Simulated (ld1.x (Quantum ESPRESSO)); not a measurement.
How hard is this Lr (Z = 103) ultrasoft potential?

ld1.x (Quantum ESPRESSO) 7.5 input, shortened:

```
&input
   title='Lr', zed=103., rel=1, dft='PBE', iswitch=3,
   config='[Rn] 5f14 6d0.5 7s1.5 7p1'
 /
 &inputp
   pseudotype=3, tm=.true., lloc=-1, rcloc=4.05,
   nlcc=.false.,
   which_augfun='PSQ', rmatch_augfun_nc=.true.
 /
8
7S  1  0   1.50   0.00  2.85  3.50  0.0
7S  1  0   0.00   1.75  2.85  3.50  0.0
7P  2  1   1.00   0.00  3.20  4.25  0.0
7P  2  1   0.00   0.75  3.20  4.25  0.0
6D  3  2   0.50   0.00  2.05  2.55  0.0
6D  3  2   0.00   4.65  2.05  2.55  0.0
5F  4  3  14.00   0.00  0.70  0.90  0.0
5F  4  3   0.00   1.40  0.70  0.90  0.0
 &test
   configts(1)='5f14 6d0.5 7s1.5 7p1'
 /
```

The pseudo-atom Hamiltonian at the reference potential is diagonalised in spherical Bessel functions j_l(qr) that vanish at 20 bohr, with q² up to the cutoff. All-electron valence levels (Ry): 7s -0.4728, 7p -0.1375, 6d -0.2022, 5f -1.0206.

Question: How do the lowest levels (Ry) of each channel move with the cutoff, and are there ghosts?

Answer:

```tsv
cutoff (Ry)	s #1	s #2	p #1	p #2	d #1	f #1	Σ f·Δε (mRy)
8	-0.4728	-0.0388	-0.1375	0.0222	-0.1652	0.0776	15396.9
18	-0.4729	-0.0388	-0.1375	0.0222	-0.2020	0.0776	15377.8
35	-0.4729	-0.0388	-0.1375	0.0222	-0.2022	0.0775	15377.3
55	-0.4729	-0.0388	-0.1375	0.0222	-0.2022	0.0775	15376.5
90	-0.4729	-0.0388	-0.1375	0.0222	-0.2022	-0.3401	9529.7
140	-0.4729	-0.0388	-0.1375	0.0222	-0.2022	-0.9889	446.7
230	-0.4729	-0.0388	-0.1375	0.0222	-0.2022	-1.0194	20.6
400	-0.4729	-0.0388	-0.1375	0.0222	-0.2022	-1.0208	0.0
```

Result: no extra level below or beside the all-electron valence levels (s, p, d, f tested); 10 mRy is reached at 260 Ry and 1 mRy at over 300 Ry.

Time and hardware: the calculation behind this took 2.7 s of wall time on one thread (processor not recorded).
